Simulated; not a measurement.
Consider the adduct formation: `CB(Cl)Cl` + `N[SiH3]` → `C[B-](Cl)(Cl)[NH2+][SiH3]`.

Isolated molecules relaxed with PBE0-D4/def2-TZVP; ΔE leaves out vibrations. CCSD(T)/CBS is the MP2 limit (def2-TZVPP, def2-QZVPP) plus CCSD(T) − MP2 in def2-TZVPP, frozen cores. This one scheme is used for every species. DFT in def2-TZVPP. Each species was taken in one conformer, which may not be the lowest.

Question: Is it downhill or uphill in electronic energy at CCSD(T)/CBS, and by how much? (Estimate.)

Answer: the program gave: Downhill: ΔE = -88.5 kJ/mol.

Question: What do these levels give: revPBE-D4, r2SCANh-D4, r2SCAN0-D4, revPBE, BLYP, SCS-MP2/def2-TZVPP? (Best estimate.)

Answer: Computed: revPBE-D4 -91.1, r2SCANh-D4 -84.8, r2SCAN0-D4 -87.9, revPBE -41.9, BLYP -33.0, SCS-MP2/def2-TZVPP -81.4 kJ/mol.

Largest T1 diagnostic among the species: 0.011.

At CCSD(T), def2-SVP lies −8.8 kJ/mol from the extrapolated value and def2-TZVPP +2.8 kJ/mol. In def2-TZVPP, CCSD(T) changes the Hartree–Fock value by −53.5 kJ/mol (the triples alone add −6.8 kJ/mol) and MP2 changes it by −61.8 kJ/mol. The D4 term adds −30.5 kJ/mol with B3LYP and −16.5 kJ/mol with PBE0; it sums over pairs of atoms, weighted by their polarisabilities, and B3LYP, whose exchange is more repulsive, gets the larger term.

B3LYP here is the variant with VWN-RPA as its local correlation; programs differ in this.

Wall times of runs on species here (7 to 14 atoms): CCSD(T)/def2-SVP single point (3 runs), 0.3 to 15 s each; PBE0-D4/def2-TZVPP single point (3 runs), 0.6 to 9.1 s each; MP2/def2-QZVPP single point (2 runs), 11 to 56 s each; PBE0-D4/def2-TZVP vibrational analysis (3 runs), 15 s to 8 min each. They ran on 4 to 8 threads of various AMD EPYC and Arm Neoverse processors. The hosts were shared, and the program was a development build.
